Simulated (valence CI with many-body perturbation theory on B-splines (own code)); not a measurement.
# Which ion has this spectrum?

A relativistic CI+MBPT calculation for an atom or ion with 51 electrons gives these levels (eV):

| J | Parity | E | g |
| --- | --- | --- | --- |
| 5/2 | odd | 0.000 | 0.72 |
| 7/2 | odd | 12.604 | 0.96 |
| 5/2 | odd | 14.076 | 0.91 |
| 3/2 | odd | 14.913 | 0.85 |
| 1/2 | odd | 16.530 | -0.15 |
| 9/2 | odd | 17.868 | 1.01 |
| 15/2 | odd | 17.900 | 0.99 |
| 11/2 | odd | 19.544 | 1.01 |
| 13/2 | odd | 20.223 | 1.00 |
| 7/2 | odd | 20.888 | 1.11 |
| 9/2 | odd | 23.553 | 1.12 |
| 5/2 | odd | 25.715 | 1.31 |
| 11/2 | odd | 26.612 | 1.15 |
| 3/2 | odd | 28.426 | 1.58 |

The energies are calculated, and their last digits are not significant.

Task: Which is it?
A. Np42+
B. Cm45+
C. Am44+
D. Bk46+

Result: C. Am44+, ground level (4f5/2^5) J=5/2.

Time and hardware: the calculation behind this took 9.5 min of wall time on one thread of Intel Xeon at 2.3 GHz. The host was shared, so the time is rough.
